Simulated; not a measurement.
Gas-phase electronic energies from the program, PBE0-D4/def2-TZVP geometries. CCSD(T)/CBS is the MP2 limit (def2-TZVPP, def2-QZVPP) plus CCSD(T) − MP2 in def2-TZVPP, frozen cores. This one scheme is used for every species. DFT in def2-TZVPP. Each species was taken in one conformer, which may not be the lowest.

Reaction (hydrogenolysis of a C–Si bond): `CO[Si@H](F)C#C[Si@@H](F)OC` + H₂ → `C#C[SiH](F)OC` + `CO[SiH2]F`

```
      level  ΔE (eV)
 r2SCAN0-D4     0.28
   PBE-QIDH     0.25
  CAM-B3LYP     0.15
HF/def2-SVP     0.00
```

Problem. What does CCSD(T)/CBS give? (Estimate.)

Solution. The program gave: +0.27 eV. The listed levels differ from it by 0.01, -0.02, -0.12, -0.27 eV.

Largest T1 diagnostic among the species: 0.012.

From BLYP to BHLYP (50 % exact exchange), in def2-TZVPP and without D4, ΔE moves by −0.04 eV. At CCSD(T), def2-SVP lies −0.10 eV from the extrapolated value and def2-TZVPP −0.01 eV. The D4 term adds +0.12 eV with B3LYP and +0.07 eV with PBE0; it sums over pairs of atoms, weighted by their polarisabilities, and B3LYP, whose exchange is more repulsive, gets the larger term.

B3LYP here is the variant with VWN-RPA as its local correlation; programs differ in this.

CCSD(T)/CBS has its own doubt, a few kJ/mol and more with outer-core shells, so smaller differences from it don't rank the levels.

Wall times of runs on species here (2 to 11 atoms): CCSD(T)/def2-QZVPP single point, 0.15 s on 2 threads; PBE0-D4/def2-TZVP vibrational analysis (3 runs), 0.15 s to 3.2 min each on 2 to 4 threads. The processor was Arm Neoverse V1 (where recorded). Some hosts were shared, and the program was a development build.
